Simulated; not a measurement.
Values are calculated unless marked as measured or tabulated.
Problem. These are the eigenvalues of the occupied orbitals of an atom or ion with whole-number occupations (hartree). Level of theory: Dirac Kohn-Sham, LB94 model potential, spin-unpolarised, spherical densities, finite nucleus; Fermi nuclear charge, rms radius of each element as measured or else 0.836 A^(1/3) + 0.57 fm (a radial shooting solver on a logarithmic mesh with Libxc functionals).

| orbital | eigenvalue |
|---|---|
| 1s1/2 | -5560.474 |
| 2s1/2 | -1123.354 |
| 2p1/2 | -1091.678 |
| 2p3/2 | -851.4222 |
| 3s1/2 | -329.0288 |
| 3p1/2 | -313.9460 |
| 3p3/2 | -256.9202 |
| 3d3/2 | -233.0002 |
| 3d5/2 | -222.1814 |
| 4s1/2 | -122.8656 |
| 4p1/2 | -115.7424 |
| 4p3/2 | -99.80372 |
| 4d3/2 | -88.48070 |
| 4d5/2 | -85.63162 |
| 4f5/2 | -70.83836 |
| 4f7/2 | -70.00716 |
| 5s1/2 | -61.41862 |
| 5p1/2 | -58.20603 |

Which element is it, and in what charge state? The configuration may be excited. Open shells, if any, fill j = l - 1/2 first.

Solution. Z = 102, nobelium, charge +39: No39+ in [Kr] 4d10 4f14 5s2 5p1. The list shows which subshells hold electrons but not how many an open one holds; the 1s level, -5560.5 hartree, gives Z - s = 105.5 by -(Z - s)^2/2, which with screening and relativity narrows Z to a few neighbours, and the depths of the outer levels then fix element, charge and occupations together.

Cost: the calculation behind this took 0.14 s of wall time on one thread (processor not recorded).
